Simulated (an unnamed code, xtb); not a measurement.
Relative energy of two structures of CBF2S−

Structure a is a singlet given by its coordinates and structure b is the triplet with the links of `F[B-](F)=C=S`. Both are isolated ions in the gas phase, relaxed with r2SCAN-D4/def2-SVPD.

a (Å):

| atom | x (Å) | y (Å) | z (Å) |
| --- | --- | --- | --- |
| C | -1.0427 | 0.8508 | 0.7076 |
| B | -0.0350 | 0.2465 | -0.3057 |
| F | 0.0750 | -1.1157 | -0.5340 |
| F | 0.5107 | 0.9773 | -1.3488 |
| S | 0.4477 | 0.8829 | 1.5872 |

Close contacts (Å): C1–B2 1.55, C1–S5 1.73, B2–F3 1.39, B2–F4 1.39, B2–S5 2.05.

b (Å):

```xyz
5

C     0.1034    0.2076    0.9436
B    -0.3081   -1.2044    0.7725
F     0.4362   -2.2027    0.1850
F    -1.5210   -1.7002    1.1940
S     1.3144    1.2830    0.6697
```

Problem. Estimate which is lower in electronic energy at CCSD(T)/def2-SVPD + ΔMP2/def2-TZVPPD, and by roughly how much.

Solution. The CCSD(T)/def2-SVPD + ΔMP2/def2-TZVPPD calculation puts structure b lower, by 0.203 eV.

The same difference at several levels:

| level | geometry | E(b) − E(a) (eV) | departure from the last row (eV) | job, with rough time for the two |
| --- | --- | --- | --- | --- |
| r2SCAN-D4/def2-SVPD | r2SCAN-D4/def2-SVPD | −0.632 | −0.428 | optimisation, 1.9 min |
| HF/def2-SVPD | r2SCAN-D4/def2-SVPD | −1.099 | −0.896 | part of the CCSD(T) run |
| MP2/def2-SVPD | r2SCAN-D4/def2-SVPD | −0.306 | −0.103 | part of the CCSD(T) run |
| CCSD(T)/def2-SVPD | r2SCAN-D4/def2-SVPD | −0.326 | −0.123 | single point |
| CCSD(T)/def2-SVPD + ΔMP2/def2-TZVPPD | r2SCAN-D4/def2-SVPD | −0.203 |  | single point, 66 s |

None of the levels shown reverses the order. The largest departure from CCSD(T)/def2-SVPD + ΔMP2/def2-TZVPPD is that of HF/def2-SVPD, 0.896 eV. At CCSD(T)/def2-SVPD + ΔMP2/def2-TZVPPD a singlet with the links of b lies below this triplet. Levels run at GFN2-xTB geometries aren't shown. The last row adds to CCSD(T) the change of the MP2 difference between the two basis sets, here +0.123 eV.

With harmonic frequencies from r2SCAN-D4/def2-SVPD (ideal gas, rigid rotor, one conformer each, 298.15 K, 1 atm): on the last row, ΔE + ΔZPE = −0.180, ΔH = −0.178, ΔG = −0.226 eV.

The T1 diagnostic of structure a is large, so the coupled-cluster value is less sure. Open shells are spin-unrestricted. The correlated steps freeze 9 core orbitals. ΔG holds the spin degeneracy. Codes used: unnamed code; the last row on 2 threads of Arm Neoverse V1 on a shared host.

Timing: 12 timed runs behind this (inputs of 5 atoms), on 2 threads of Arm Neoverse V1. The machines were shared, so the times are rough. The unnamed code was a development build.
